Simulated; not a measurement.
Results of a calculation; reference values are marked as such.
Pu+, configuration [Rn] 5f6 7d1 (not the ground configuration).

Code: a radial shooting solver on a logarithmic mesh with Libxc functionals. Model: scalar-relativistic Kohn-Sham, SCAN, spin-unpolarised, spherical densities, finite nucleus; meta-GGA in the generalised Kohn-Sham scheme; Fermi nuclear charge, rms radius 5.8948 fm.

Energy parts (eV):
part                       energy
total                  -804179.94
kinetic                 953095.75
electron-nucleus      -2041616.83
Hartree                 297727.26
exchange-correlation    -13386.12

Orbitals (lengths in bohr, moments of r in powers of bohr; <r^-3> diverges for s and p1/2; r(90%) holds 90 % of the orbital's charge):
orbital  occ.  eigenvalue (eV)  r(90%)       <r^4>  <r^-3>   <1/r>
1s          2        -122314.7  0.0245   1.748e-07       -   127.4
2s          2        -23104.19  0.0867  0.00002365       -   30.09
2p          6        -19058.02  0.0851  0.00002200   52100   24.83
3s          2        -5896.525   0.210   0.0008316       -   11.08
3p          6        -4774.597   0.221    0.001009   12760   9.604
3d         10        -3827.758   0.208   0.0007837    1386   8.878
4s          2        -1535.719   0.442     0.01659       -   4.834
4p          6        -1168.197   0.481     0.02324    3392   4.238
4d         10        -806.8097   0.511     0.02911   338.3   3.826
4f         14        -429.1904   0.526     0.03248   76.16   3.482
5s          2        -350.3194   0.902      0.2932       -   2.189
5p          6        -235.8067    1.02      0.4839   815.2   1.888
5d         10        -116.8233    1.23      0.9866   67.10   1.572
6s          2         -58.7876    2.02       7.361       -  0.9266
6p          6         -32.1759    2.56       18.48   123.3  0.7273
5f          6         -11.2636    2.28       13.69   6.519  0.9759
7d          1          -3.2623    11.4        7291  0.5787  0.1554

The highest occupied level is 7d at -3.262 eV. The density falls to 0.001 e/bohr^3 at r = 3.75 bohr. Summed over all electrons, <r^2> = 129.5 bohr^2, which gives a Langevin (diamagnetic) susceptibility term of -103 x 10^-6 cm^3/mol.

Cost: the run behind this took 0.17 s of wall time on one thread (processor not recorded).
